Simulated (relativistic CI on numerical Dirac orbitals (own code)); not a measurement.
**Line list: Electric-dipole lines, Ac32+**

Calculated at this level of theory: Dirac-Coulomb-Breit CI, separate exchange-only KLI orbitals for each configuration, QED by a radiative potential, unscaled Slater integrals (own radial code, finite nucleus).

CI space (outside the closed core [Ar] 3d10): 4s²4p⁶4d¹⁰4f¹¹, 4s²4p⁶4d¹⁰4f¹⁰5s, 4s²4p⁶4d⁹4f¹², 4s²4p⁶4d¹⁰4f⁹5s², 4s²4p⁶4d¹⁰4f¹⁰5p, 4s²4p⁶4d⁸4f¹³, 4s²4p⁵4d¹⁰4f¹², 4s²4p⁶4d¹⁰4f¹⁰5d, 4s4p⁶4d¹⁰4f¹², 4s²4p⁴4d¹⁰4f¹³, 4s²4p⁵4d⁹4f¹³, 4p⁶4d¹⁰4f¹³, 4s4p⁶4d⁹4f¹³, 4s4p⁶4d¹⁰4f¹¹5s, 4s4p⁵4d¹⁰4f¹³, 4s4p⁶4d¹⁰4f¹¹6s. Levels of other configurations are missing.

```
λ vac (Å)                        Lower                          Upper   A (s⁻¹)        gf  Branching (%)
   61.850   4s²4p⁶4d¹⁰4f¹¹ ²H°11/2 [3]  4s²4p⁶4d¹⁰4f¹⁰5s ²I11/2 [194]  8.54e+04  5.88e-07            8.4
   62.504    4s²4p⁶4d¹⁰4f¹¹ ²G°9/2 [2]  4s²4p⁶4d¹⁰4f¹⁰5s ²H11/2 [174]  3.55e+04  2.49e-07            3.7
   62.595   4s²4p⁶4d¹⁰4f¹¹ ⁴I°13/2 [5]  4s²4p⁶4d¹⁰4f¹⁰5s ²L15/2 [199]  5.42e+04  5.09e-07            8.7
   63.851    4s²4p⁶4d¹⁰4f¹¹ ²G°9/2 [2]   4s²4p⁶4d¹⁰4f¹⁰5s ⁴F9/2 [148]  3.31e+04  2.02e-07           10.0
   64.807    4s²4p⁶4d¹⁰4f¹¹ ²H°9/2 [7]   4s²4p⁶4d¹⁰4f¹⁰5s ⁴H7/2 [178]  4.99e+05  2.51e-06           31.9
   64.930    4s²4p⁶4d¹⁰4f¹¹ ²P°3/2 [4]   4s²4p⁶4d¹⁰4f¹⁰5s ⁴F3/2 [145]  2.47e+05  6.25e-07           11.5
   67.090    4s²4p⁶4d¹⁰4f¹¹ ²G°9/2 [2]   4s²4p⁶4d¹⁰4f¹⁰5s ⁴H11/2 [91]  2.03e+05  1.65e-06           25.1
   67.578    4s²4p⁶4d¹⁰4f¹¹ ²D°5/2 [6]   4s²4p⁶4d¹⁰4f¹⁰5s ²G7/2 [125]  1.55e+05  8.50e-07            6.7
   69.057  4s²4p⁶4d¹⁰4f¹¹ ²H°11/2 [17]  4s²4p⁶4d¹⁰4f¹⁰5s ⁴H11/2 [150]  1.66e+05  1.42e-06           28.2
   69.309  4s²4p⁶4d¹⁰4f¹¹ ²K°13/2 [28]  4s²4p⁶4d¹⁰4f¹⁰5s ²I13/2 [185]  1.77e+05  1.79e-06           35.1
   69.615  4s²4p⁶4d¹⁰4f¹¹ ²K°15/2 [12]  4s²4p⁶4d¹⁰4f¹⁰5s ⁴I15/2 [117]  2.42e+05  2.82e-06           69.1
   69.862  4s²4p⁶4d¹⁰4f¹¹ ²L°15/2 [30]  4s²4p⁶4d¹⁰4f¹⁰5s ²L17/2 [198]  3.37e+05  4.44e-06           60.7
   73.263  4s²4p⁶4d¹⁰4f¹¹ ²K°15/2 [12]   4s²4p⁶4d¹⁰4f¹⁰5s ²L17/2 [73]  2.04e+05  2.95e-06           39.2
```

Terms are leading LS components. Brackets give the number of a level in order of energy, since labels repeat. The list gives strong lines, with weight on those to low levels, without lines whose two gauges differ by over a factor of 2.5, among the lowest 200 of 2848 levels, so that lines to higher ones, which can be the strongest, are missing. Levels whose partners in the same complex of configurations lie outside the list can be far off, and so can their lines. Rates are taken at the computed energies, electric ones in the length gauge.

At this charge energies of transitions that change n are usually good to better than 1 %, and those within a shell (Δn = 0) to a few per cent. Terms inside the open d or f shell come out 10 to 20 % too wide with unscaled integrals.

LS names give the leading component of a level, which can be under half, so a name can repeat, a term be missing and a line seem to break the LS rules.

Timing: the run behind this took 2.5 s on one thread (processor not recorded).
